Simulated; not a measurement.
The numbers below are computed, except where a source is named.
These are the eigenvalues of the occupied orbitals of an atom or ion with whole-number occupations (hartree). Code: a radial shooting solver on a logarithmic mesh with Libxc functionals. Model: scalar-relativistic Kohn-Sham, LDA (Slater exchange, Perdew-Wang correlation), spin-polarised, spherical densities, finite nucleus; Fermi nuclear charge, rms radius of each element as measured or else 0.836 A^(1/3) + 0.57 fm.

1s up: -7418.801
1s down: -7418.801
2s up: -1529.736
2s down: -1529.731
2p up: -1136.342
2p down: -1136.337
3s up: -417.0264
3s down: -417.0235
3p up: -312.3658
3p down: -312.3629
3d up: -251.1272
3d down: -251.1230
4s up: -125.2291
4s down: -125.2243
4p up: -91.38533
4p down: -91.38075
4d up: -68.11846
4d down: -68.11323
4f up: -46.83216
4f down: -46.82720
5s up: -38.26530
5s down: -38.25563
5p up: -26.89125
5p down: -26.88183
5d up: -18.33119
5d down: -18.32049
6s up: -12.78057
6s down: -12.74382
5f up: -10.52095
5f down: -10.50376
6p up: -9.45956
6p down: -9.39995
6d up: -6.82885

Which element is it, and in what charge state? The configuration may be excited. Open shells, if any, are filled with parallel spins first.

Answer. Z = 114, flerovium, charge +12: Fl12+ in [Rn] 5f14 6d2. The list shows which subshells hold electrons but not how many an open one holds; the 1s level, -7418.8 hartree, gives Z - s = 121.8 by -(Z - s)^2/2, which with screening and relativity narrows Z to a few neighbours, and the depths of the outer levels then fix element, charge and occupations together.

Timing: the run behind this needed 0.39 s of wall time on one thread (processor not recorded).
